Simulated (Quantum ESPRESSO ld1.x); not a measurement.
All-electron atom: Lr+ in [Rn] 5f12.5 6d1 7s2 7p0.5 (fractional occupations, a model configuration).

Calculated with ld1.x of Quantum ESPRESSO 7.5: scalar-relativistic Kohn-Sham, PBE, spin-unpolarised, spherical densities, point nucleus.

Energy parts (eV):
total: -1021738.4
kinetic: 1280330.9
electron-nucleus: -2657668.0
Hartree: 371431.7
exchange-correlation: -15832.9

Orbitals (lengths in bohr, moments of r in powers of bohr; <r^-3> diverges for s and p1/2; r(max) is where P^2 peaks):
[
 {"orbital": "1s", "occ.": "2", "eigenvalue (eV)": "-154370", "r(max)": "0.0065", "<r^-3>": "-", "<1/r>": "154.8"},
 {"orbital": "2s", "occ.": "2", "eigenvalue (eV)": "-30219.7", "r(max)": "0.040", "<r^-3>": "-", "<1/r>": "36.47"},
 {"orbital": "2p", "occ.": "6", "eigenvalue (eV)": "-23846.5", "r(max)": "0.036", "<r^-3>": "78260", "<1/r>": "27.99"},
 {"orbital": "3s", "occ.": "2", "eigenvalue (eV)": "-7907.61", "r(max)": "0.114", "<r^-3>": "-", "<1/r>": "13.22"},
 {"orbital": "3p", "occ.": "6", "eigenvalue (eV)": "-6185.14", "r(max)": "0.121", "<r^-3>": "19870", "<1/r>": "10.90"},
 {"orbital": "3d", "occ.": "10", "eigenvalue (eV)": "-4966.97", "r(max)": "0.100", "<r^-3>": "1955", "<1/r>": "9.951"},
 {"orbital": "4s", "occ.": "2", "eigenvalue (eV)": "-2156.19", "r(max)": "0.254", "<r^-3>": "-", "<1/r>": "5.788"},
 {"orbital": "4p", "occ.": "6", "eigenvalue (eV)": "-1597.54", "r(max)": "0.277", "<r^-3>": "5542", "<1/r>": "4.888"},
 {"orbital": "4d", "occ.": "10", "eigenvalue (eV)": "-1133.20", "r(max)": "0.280", "<r^-3>": "507.6", "<1/r>": "4.402"},
 {"orbital": "4f", "occ.": "14", "eigenvalue (eV)": "-672.864", "r(max)": "0.238", "<r^-3>": "117.9", "<1/r>": "4.060"},
 {"orbital": "5s", "occ.": "2", "eigenvalue (eV)": "-519.687", "r(max)": "0.513", "<r^-3>": "-", "<1/r>": "2.696"},
 {"orbital": "5p", "occ.": "6", "eigenvalue (eV)": "-339.045", "r(max)": "0.579", "<r^-3>": "1470", "<1/r>": "2.262"},
 {"orbital": "5d", "occ.": "10", "eigenvalue (eV)": "-177.328", "r(max)": "0.642", "<r^-3>": "114.6", "<1/r>": "1.910"},
 {"orbital": "5f", "occ.": "12.5", "eigenvalue (eV)": "-29.4623", "r(max)": "0.754", "<r^-3>": "15.68", "<1/r>": "1.390"},
 {"orbital": "6s", "occ.": "2", "eigenvalue (eV)": "-87.4911", "r(max)": "1.06", "<r^-3>": "-", "<1/r>": "1.161"},
 {"orbital": "6p", "occ.": "6", "eigenvalue (eV)": "-44.2768", "r(max)": "1.29", "<r^-3>": "238.0", "<1/r>": "0.8913"},
 {"orbital": "6d", "occ.": "1", "eigenvalue (eV)": "-11.3186", "r(max)": "1.83", "<r^-3>": "8.274", "<1/r>": "0.5498"},
 {"orbital": "7s", "occ.": "2", "eigenvalue (eV)": "-13.5747", "r(max)": "2.63", "<r^-3>": "-", "<1/r>": "0.4230"},
 {"orbital": "7p", "occ.": "0.5", "eigenvalue (eV)": "-7.0500", "r(max)": "3.59", "<r^-3>": "23.34", "<1/r>": "0.2995"}
]

The highest occupied level is 7p at -7.050 eV. Summed over all electrons, <r^2> = 78.50 bohr^2, which gives a Langevin (diamagnetic) susceptibility term of -62.2 x 10^-6 cm^3/mol. The density falls to 0.001 e/bohr^3 at r = 4.76 bohr.

Time and hardware: the calculation behind this took 1.4 s (wall time) on one thread (processor not recorded).
